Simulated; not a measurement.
Spin states of NiN, started linear. Each multiplicity (2, 4, 6) was relaxed separately from this start (or a copy with other small noise):

```xyz
2

Ni     0.0311    -0.0002    -1.0145
N     -0.0311     0.0002     1.0145
```

Charge 0. Energies are electronic, without zero-point terms. Only these multiplicities were tried. The multiplicity alone is fixed; the spatial state is the one that the search reached.

Results with r2SCAN/def2-TZVP (unrestricted):

| state | ΔE (kcal/mol) | <S²> | point group | bonding | Hessian |
|---|---|---|---|---|---|
| doublet | 7.3 | 1.59 | C∞v | same bonds | minimum |
| quartet | 0.0 | 3.77 | C∞v | same bonds | minimum |
| sextet | 32.7 | 8.76 | C∞v | same bonds | minimum |

- doublet: Bonds (Å): Ni1–N2 1.621.
- quartet: Bonds (Å): Ni1–N2 1.605.
- sextet: Bond lengths (Å): Ni1–N2 1.813.

doublet: <S²> is 1.59 against 0.75 for a pure state, so the energy is that of a mixture of spin states.
